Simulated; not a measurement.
Molecule: 2,2-difluorooxete, C₃H₂F₂O, net charge 0, singlet state. 
Geometry from a B3LYP-D3(BJ)/def2-TZVP optimisation:
```xyz
8

F     -1.2427     0.4578    -0.8436
C     -0.3406     0.0812     0.0691
F     -1.0124    -0.2870     1.1654
C      0.9102     0.9143     0.2346
C      1.5609    -0.1447    -0.2326
O      0.4777    -1.0108    -0.4295
H      1.1268     1.9077     0.5781
H      2.5640    -0.4637    -0.4658
```

Property: atomisation energy (electronic, to ground-state atoms), in eV. Cores are frozen in the correlated levels unless marked. Open shells are spin-unrestricted. No spin-orbit coupling. No relativistic terms. The coupled-cluster limit lacks core correlation, which all-electron functionals hold. CBS marks a two-point X^-3 extrapolation of the correlation energy; Hartree-Fock from the larger set. [CCSD(T)-MP2]/basis is that difference in the basis named.

```tsv
level	program	atomisation energy (eV)
r2SCAN-D3(BJ)/def2-TZVPD	unnamed code + dftd3	?
PBE0/STO-3G	unnamed code	38.94
CAM-B3LYP/def2-TZVPD	unnamed code	?
wB97M-V/def2-TZVPD	unnamed code	36.12
SCS-MP2/aug-cc-pVDZ	unnamed code	33.83
CCSD/6-31G*	unnamed code	32.73
RI-MP2/CBS(aug-cc-pVTZ,aug-cc-pVQZ)+[CCSD(T)-MP2]/aug-cc-pVTZ	unnamed code	?
```

Problem. What belongs in the gaps?

Solution. 
- r2SCAN-D3(BJ)/def2-TZVPD, atomisation energy (eV): 36.26
- CAM-B3LYP/def2-TZVPD, atomisation energy (eV): 35.97
- RI-MP2/CBS(aug-cc-pVTZ,aug-cc-pVQZ)+[CCSD(T)-MP2]/aug-cc-pVTZ, atomisation energy (eV): 35.95
